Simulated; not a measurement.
All-electron atom: Cm60+ in [Kr]. Method: Dirac Kohn-Sham, BLYP, spin-unpolarised, spherical densities, point nucleus; computed with a radial shooting solver on a logarithmic mesh with Libxc functionals.

Normalised radial functions P(r) = r R(r) (large component), r in bohr:

r           3p1/2
0.001921   0.2358
0.002442   0.2958
0.003104   0.3732
0.003914   0.4691
0.004976   0.5953
0.006326   0.7540
0.007978   0.9408
0.01014    1.1660
0.01289    1.4101
0.01626    1.6336
0.02067    1.7950
0.02628    1.7978
0.03314    1.5473
0.04212    0.9340
0.05355   -0.0539
0.06753   -1.2318
0.08585   -2.3615
0.1091    -2.9880
0.1387    -2.8477
0.175     -2.0962
0.2224    -1.1330
0.2828    -0.4278
0.3566    -0.1098
0.4533    -0.0157
0.5763    -0.0011
0.7268    0.0000
0.9239    0.0000

3p1/2: eigenvalue -9259.7 eV, 1 radial node at r = 0.0529 bohr, <r> = 0.127 bohr, 90 % of the charge inside 0.193 bohr.

The run behind this needed 0.09 s of wall time on one thread (processor not recorded).
